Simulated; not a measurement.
Reactions of CH$_{7}$AlSi$_{2}$, SMILES `[SiH3][SiH]1[CH2][AlH]1`.

Isolated molecules relaxed with PBE0-D4/def2-TZVP; ΔE leaves out vibrations. CBS: MP2 limit from def2 TZ/QZ plus the TZ coupled-cluster correction, frozen cores. Double bonds are as drawn, so ΔE can hold a change between cis and trans. def2 core potentials past Kr. For Br, Ge, I outer-core shells are correlated without core-valence functions, which leaves a few kJ/mol of doubt a bond. Scalar relativity is left out up to krypton. One conformer a species, not always the lowest.

(1) Order these by ΔE at CCSD(T)/CBS, lowest first. (An estimate is asked.)
A. `[SiH3][SiH]1[CH2][AlH]1` + `O[SiH2][SiH3]` → `[SiH3]O[SiH2][SiH3]` + `[CH2]1[AlH][SiH2]1`
B. `[SiH3][SiH]1[CH2][AlH]1` + `CBNCO` → `O[SiH]1[CH2][AlH]1` + `CBNC[SiH3]`
C. `[SiH3][SiH]1[CH2][AlH]1` + `[CH3][GeH2][CH2]N` → `N[CH2][GeH2][SiH3]` + `C[SiH]1[CH2][AlH]1`
D. `[SiH3][SiH]1[CH2][AlH]1` + `FC(F)CBr` → `FC([SiH3])CBr` + `F[SiH]1[CH2][AlH]1`
E. `[SiH3][SiH]1[CH2][AlH]1` + `O/C=C(/F)I` → `F[Si]1([SiH3])[CH2][AlH]1` + `O/C=C\I`
F. `[SiH3][SiH]1[CH2][AlH]1` + `CNCS` → `[SiH3]NCS` + `C[SiH]1[CH2][AlH]1`
G. `[SiH3][SiH]1[CH2][AlH]1` + `C#CC[SiH3]` → `C#CC([SiH3])[SiH3]` + `[CH2]1[AlH][SiH2]1`

Largest T1 diagnostic: 0.014, for `F[Si]1([SiH3])[CH2][AlH]1`.

Answers

(1) E (-55.5 kcal/mol), D (-33.6 kcal/mol), B (-26.6 kcal/mol), F (-23.9 kcal/mol), A (-21.2 kcal/mol), C (-2.8 kcal/mol), G (+2.7 kcal/mol).

Wall-clock times of runs on species here (7 to 15 atoms): PBE0-D4/def2-TZVP relaxation (20 runs), 17 s to 3.1 min each on 2 to 4 threads, plus one NVIDIA H100 GPU for one of the runs; PBE0-D4/def2-TZVP vibrational analysis (11 runs), 74 s to 3.8 min each on 2 to 4 threads. They ran on various AMD EPYC, Arm Neoverse and Intel Xeon processors (where recorded). Some hosts and some GPUs were shared with other jobs. The program was a development build.
